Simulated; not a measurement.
## A barrier at the coupled-cluster level

Start structure (Si2H8Cl2O2, closed shell), relaxed at PBE0-D4/def2-TZVP:

Si1  (-0.641, 1.466, -0.656)
Si2  (0.114, -0.419, -1.807)
Cl3  (-1.841, 2.558, -1.942)
Cl4  (-1.891, 0.932, 0.922)
H5  (0.334, 2.444, -0.141)
H6  (1.031, -0.496, 1.369)
O7  (1.412, 0.130, 0.723)
H8  (-0.246, -2.397, 2.074)
O9  (-0.104, -1.487, 2.345)
H10  (-0.773, -0.631, -2.984)
H11  (0.037, -1.620, -0.938)
H12  (1.501, -0.197, -2.281)
H13  (1.974, 0.728, 1.219)
H14  (-0.905, -1.009, 2.097)
(Å)

The step: Si₂H₄Cl₂ ([SiH3][SiH]([Cl])[Cl]) + H₂O + H₂O → SiH₂Cl₂O ([OH][SiH]([Cl])[Cl]) + SiH₄ + H₂O; bonds formed: Si1–O7, Si2–H8, H6–O9; bonds broken: Si1–Si2, H6–O7, H8–O9. Computed with an electronic-structure code (basis: def2-TZVPP and def2-QZVPP); correlated methods freeze the cores. Extrapolation: Hartree–Fock as exp(−7.88 √X), correlation as X^−2.97. Energies below are by CCSD(T) at an estimated basis limit (MP2 extrapolated from triple and quadruple zeta, plus CCSD(T) − MP2 in triple zeta).

Problem. What are the electronic barrier and the energy of the step, from the start structure to the end structure? (To be estimated.)

Solution. The calculation gives: Barrier 198.8 kJ/mol; step energy -100.7 kJ/mol (downhill); reverse barrier, their difference, 299.6 kJ/mol. Barrier and step energy count from the start structure, the reverse barrier from the end structure.

The saddle point: One imaginary mode of 1005i cm⁻¹.
| pair | start (Å) | saddle (Å) | end (Å) |
| --- | --- | --- | --- |
| Si1–O7 | 2.81 | 1.75 | 1.61 |
| Si2–H8 | 4.37 | 1.87 | 1.48 |
| H6–O9 | 1.80 | 1.01 | 0.96 |
| Si1–Si2 | 2.33 | 2.54 | 4.53 |
| H6–O7 | 0.98 | 1.65 | 3.36 |
| H8–O9 | 0.96 | 1.24 | 2.96 |

Zero-point energy (harmonic, PBE0-D4): ZPE is 227.1 kJ/mol at the start and 219.3 kJ/mol at the saddle, so the barrier goes from 198.8 to 191.1 kJ/mol.

No T1 diagnostic of these runs exceeds 0.012.

Labels in which every atom is bracketed show which atoms are joined, not bond orders.

For scale, one of the runs: CCSD(T)/def2-TZVPP, 342 basis functions, launched by `dft run in.yaml --threads 5 --pin off --events-out ev --progress --plain --max-ram 66560MiB --backend cuda --devices 0, --max-vram 37GiB`. Time: 20 s of wall clock on 5 CPU threads of an AMD EPYC 7R13 and a share of one NVIDIA H100; the host was shared. Peak host memory: 0.83 GiB.
